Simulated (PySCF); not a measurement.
C$_{3}$H$_{9}$OSi, charge +1, singlet, geometry from GFN2-xTB (a state made from the parent by changing its charge); PBE0/6-31G (PySCF).

This input is right and runs as meant.

PySCF was given this input:
```python
from pyscf import gto, scf, dft

mol = gto.M(
    atom='''
C     1.408888   -1.600423   -0.321622
C     1.795866   -0.141705   -0.207554
O     0.683389    0.703441    0.057826
Si   -0.853662    0.906145    0.229183
C    -2.178152   -0.408533    0.076206
H     2.298401   -2.188418   -0.528433
H     0.702851   -1.748421   -1.135265
H     0.973138   -1.956196    0.608789
H     2.502123    0.016562    0.611932
H     2.244314    0.221441   -1.136375
H    -0.990766    2.313676    0.509920
H    -2.572683   -0.462887   -0.941365
H    -1.802359   -1.403641    0.331702
H    -3.030473   -0.201705    0.725748
''',
    basis='6-31g',
    charge=1,
    spin=0,
    verbose=4,
)

mf = dft.RKS(mol)
mf.xc = 'pbe0'
mf.kernel()
```

It converges to -483.73157 Eh.

Edit:
```diff
 mf = dft.RKS(mol)
-mf.xc = 'pbe0'
+mf.xc = '0.25*HF + 0.75*PBE + PBE'
 mf.kernel()
```

Task: Predict the outcome of the edited job.

Result: The text has no comma between exchange and correlation. The run ends without an error, but with the wrong result: -532.68228 Eh against -483.73157 Eh for the correct input (-48.95 Eh). Signs: functional in use 0.25*HF + 0.75*PBE + PBE in place of pbe0.

Edit:
```diff
 mf = dft.RKS(mol)
-mf.xc = 'pbe0'
+mf.xc = '25*HF + 0.75*PBE, PBE'
 mf.kernel()
```

Task: What does the program do after this edit?

Result: Exact exchange was typed in per cent. The run doesn't converge: `SCF not converged.`.
